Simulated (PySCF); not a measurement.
PySCF input (M06-2X/def2-TZVPD):

```python
from pyscf import gto, scf, dft

mol = gto.M(
    atom='''
    Ge    0.00296084    0.00052946    0.43654162
    F     1.34367754   -0.80431189   -0.52554518
    F     0.01888352    1.56793281   -0.51943698
    F    -1.37308847   -0.76550346   -0.50716583
    ''',
    basis='def2-tzvpd',
    charge=-1,
    spin=0,
    verbose=4,
)

mf = dft.RKS(mol, xc='m062x').density_fit(auxbasis='def2-universal-jkfit')
mf.grids.level = 4
mf.conv_tol = 1e-9
mf.max_cycle = 100
mf.max_memory = 1500
mf.kernel()
if not mf.converged:
    mf = mf.newton()
    mf.kernel(mf.make_rdm1())
mf.analyze()
```

Output:

```
PySCF version 2.14.0

[INPUT] verbose = 4
[INPUT] num. atoms = 4
[INPUT] num. electrons = 60
[INPUT] charge = -1
[INPUT] spin (= nelec alpha-beta = 2S) = 0
[INPUT] symmetry False subgroup None
[INPUT] Mole.unit = angstrom
[INPUT] Symbol           X                Y                Z      unit          X                Y                Z       unit  Magmom
[INPUT]  1 Ge     0.002960840000   0.000529460000   0.436541620000 AA    0.005595176699   0.001000534394   0.824944103774 Bohr   0.0
[INPUT]  2 F      1.343677540000  -0.804311890000  -0.525545180000 AA    2.539182550329  -1.519929190831  -0.993136456285 Bohr   0.0
[INPUT]  3 F      0.018883520000   1.567932810000  -0.519436980000 AA    0.035684681068   2.962963592620  -0.981593631171 Bohr   0.0
[INPUT]  4 F     -1.373088470000  -0.765503460000  -0.507165830000 AA   -2.594761153098  -1.446591886807  -0.958404518438 Bohr   0.0

nuclear repulsion = 296.350475842493
number of shells = 60
number of NR pGTOs = 271
number of NR cGTOs = 174
basis = def2-tzvpd
ecp = {}

******** <class 'pyscf.df.df_jk.DFRKS'> ********
method = DFRKS
initial guess = minao
damping factor = 0
level_shift factor = 0
DIIS = <class 'pyscf.scf.diis.CDIIS'>
diis_start_cycle = 1
diis_space = 8
diis_damp = 0
SCF conv_tol = 1e-09
SCF conv_tol_grad = None
SCF max_cycles = 100
direct_scf = False
XC library pyscf.dft.libxc version 7.1.2
    S. Lehtola, C. Steigemann, M. J. T. Oliveira, and M. A. L. Marques,  SoftwareX 7, 1–5 (2018)
XC functionals = m062x
    Y. Zhao and D. G. Truhlar,  Theor. Chem. Acc. 120, 215 (2008)
    Y. Zhao and D. G. Truhlar,  Theor. Chem. Acc. 120, 215 (2008)
radial grids:
    Treutler-Ahlrichs [JCP 102, 346 (1995); DOI:10.1063/1.469408] (M4) radial grids

becke partition: Becke, JCP 88, 2547 (1988); DOI:10.1063/1.454033
pruning grids: <function nwchem_prune>
grids dens level: 4
symmetrized grids: False
atomic radii adjust function: <function treutler_atomic_radii_adjust>
small_rho_cutoff = 0
Set gradient conv threshold to 3.16228e-05
Initial guess from minao.
tot grids = 116696
******** <class 'pyscf.df.df.DF'> ********
auxbasis = def2-universal-jkfit
init E= -2375.77927065482
  HOMO = -0.278459498883812  LUMO = -0.00281450898205838  gap/eV = 7.50068
cycle= 1 E= -2376.6125200895  delta_E= -0.833  |g|= 1.03  |ddm|= 1.68
  HOMO = -0.0718863214897348  LUMO = 0.171417723329772  gap/eV = 6.62064
cycle= 2 E= -2376.48242541803  delta_E= 0.13  |g|= 1.49  |ddm|= 1.23
  HOMO = -0.110634114003538  LUMO = 0.172524258103304  gap/eV = 7.70513
[...]
cycle= 9 E= -2376.78900275554  delta_E= -5.46e-10  |g|= 1.19e-05  |ddm|= 7.13e-05
  HOMO = -0.1114535054393  LUMO = 0.170800177387181  gap/eV = 7.68051
Extra cycle  E= -2376.78900275555  delta_E= -1.64e-11  |g|= 1.34e-05  |ddm|= 2.01e-05
converged SCF energy = -2376.78900275555
**** SCF Summaries ****
Total Energy =                       -2376.789002755554975
Nuclear Repulsion Energy =             296.350475842493495
One-electron Energy =                -3918.979837190543094
Two-electron Energy =                 1245.840358592494567
Two-electron Coulomb Energy =         1356.562775586575526
DFT Exchange-Correlation Energy =     -110.722416994081016
HOMO-LUMO gap [eV] =                     7.680513918958020
**** MO energy ****
MO #1   energy= -400.84479454626   occ= 2
MO #2   energy= -50.3492723297548  occ= 2
MO #3   energy= -44.8732527578053  occ= 2
MO #4   energy= -44.8732527235196  occ= 2
MO #5   energy= -44.8721759838188  occ= 2
MO #6   energy= -24.9955404225985  occ= 2
MO #7   energy= -24.9955267397086  occ= 2
MO #8   energy= -24.995519373637   occ= 2
MO #9   energy= -6.31742570734629  occ= 2
MO #10  energy= -4.48083907258232  occ= 2
MO #11  energy= -4.48083894574445  occ= 2
MO #12  energy= -4.47624471003492  occ= 2
MO #13  energy= -1.22646963972228  occ= 2
MO #14  energy= -1.22646936425435  occ= 2
MO #15  energy= -1.2168557385066   occ= 2
MO #16  energy= -1.21685564595369  occ= 2
MO #17  energy= -1.21358666112768  occ= 2
MO #18  energy= -1.07924930386334  occ= 2
MO #19  energy= -1.05280407678394  occ= 2
MO #20  energy= -1.05280076084836  occ= 2
MO #21  energy= -0.417684830673572 occ= 2
MO #22  energy= -0.324679124693588 occ= 2
MO #23  energy= -0.324677606570571 occ= 2
MO #24  energy= -0.306364661477961 occ= 2
MO #25  energy= -0.288838141239509 occ= 2
MO #26  energy= -0.288833894886563 occ= 2
MO #27  energy= -0.267695952889829 occ= 2
MO #28  energy= -0.267687940489961 occ= 2
MO #29  energy= -0.263427489122089 occ= 2
MO #30  energy= -0.1114535054393   occ= 2
MO #31  energy= 0.170800177387181  occ= 0
MO #32  energy= 0.185951819105054  occ= 0
MO #33  energy= 0.185951957600448  occ= 0
MO #34  energy= 0.210150845378994  occ= 0
MO #35  energy= 0.220573479959941  occ= 0
MO #36  energy= 0.220573681232423  occ= 0
MO #37  energy= 0.273293449070899  occ= 0
MO #38  energy= 0.273294210953977  occ= 0
MO #39  energy= 0.275215461012511  occ= 0
MO #40  energy= 0.300267427518777  occ= 0
MO #41  energy= 0.300267840104559  occ= 0
MO #42  energy= 0.302341025275304  occ= 0
MO #43  energy= 0.318457220381308  occ= 0
MO #44  energy= 0.318457701884189  occ= 0
MO #45  energy= 0.321940127052341  occ= 0
MO #46  energy= 0.337821670259676  occ= 0
MO #47  energy= 0.337822319526451  occ= 0
MO #48  energy= 0.371522529047416  occ= 0
MO #49  energy= 0.457523176200699  occ= 0
MO #50  energy= 0.505992132439106  occ= 0
MO #51  energy= 0.505994922182322  occ= 0
MO #52  energy= 0.568342406837986  occ= 0
MO #53  energy= 0.581638137704857  occ= 0
MO #54  energy= 0.581648198913044  occ= 0
MO #55  energy= 0.615681669107234  occ= 0
MO #56  energy= 0.628082446884386  occ= 0
MO #57  energy= 0.628083696133156  occ= 0
MO #58  energy= 0.631892055038365  occ= 0
MO #59  energy= 0.68660953180515   occ= 0
MO #60  energy= 0.691555916129073  occ= 0
MO #61  energy= 0.691567507976779  occ= 0
MO #62  energy= 0.746565099101891  occ= 0
MO #63  energy= 0.746578568240837  occ= 0
MO #64  energy= 0.790708683329337  occ= 0
MO #65  energy= 0.820794618168454  occ= 0
MO #66  energy= 0.820801478801804  occ= 0
MO #67  energy= 0.829670569956988  occ= 0
MO #68  energy= 0.829672807847962  occ= 0
MO #69  energy= 0.858108398372738  occ= 0
MO #70  energy= 0.85811530477653   occ= 0
MO #71  energy= 0.862032941828627  occ= 0
MO #72  energy= 0.879244378001592  occ= 0
MO #73  energy= 0.958057041343431  occ= 0
MO #74  energy= 0.958065559500819  occ= 0
MO #75  energy= 0.974867899800486  occ= 0
MO #76  energy= 1.0770183717422    occ= 0
MO #77  energy= 1.07703251355869   occ= 0
MO #78  energy= 1.20543260692836   occ= 0
MO #79  energy= 1.21231688146148   occ= 0
MO #80  energy= 1.23927023087523   occ= 0
MO #81  energy= 1.23929533555605   occ= 0
MO #82  energy= 1.26354005348176   occ= 0
MO #83  energy= 1.27890563289872   occ= 0
MO #84  energy= 1.27891621224477   occ= 0
MO #85  energy= 1.33743087246092   occ= 0
MO #86  energy= 1.33743597881942   occ= 0
MO #87  energy= 1.36124906710983   occ= 0
MO #88  energy= 1.36125259459801   occ= 0
MO #89  energy= 1.36751092614302   occ= 0
MO #90  energy= 1.40124802886381   occ= 0
MO #91  energy= 1.4688410345583    occ= 0
MO #92  energy= 1.53733870718058   occ= 0
MO #93  energy= 1.53736866403669   occ= 0
MO #94  energy= 1.58654803006815   occ= 0
MO #95  energy= 1.58755722152214   occ= 0
MO #96  energy= 1.58757786691236   occ= 0
MO #97  energy= 1.6813650955982    occ= 0
MO #98  energy= 1.68525428055197   occ= 0
MO #99  energy= 1.68527161754907   occ= 0
MO #100 energy= 2.50974732872381   occ= 0
MO #101 energy= 2.54695365176729   occ= 0
MO #102 energy= 2.54696614385072   occ= 0
MO #103 energy= 2.55177506282743   occ= 0
MO #104 energy= 2.55179835449048   occ= 0
MO #105 energy= 2.5608958778917    occ= 0
MO #106 energy= 2.61164004411455   occ= 0
MO #107 energy= 2.61165712419982   occ= 0
[...]
```
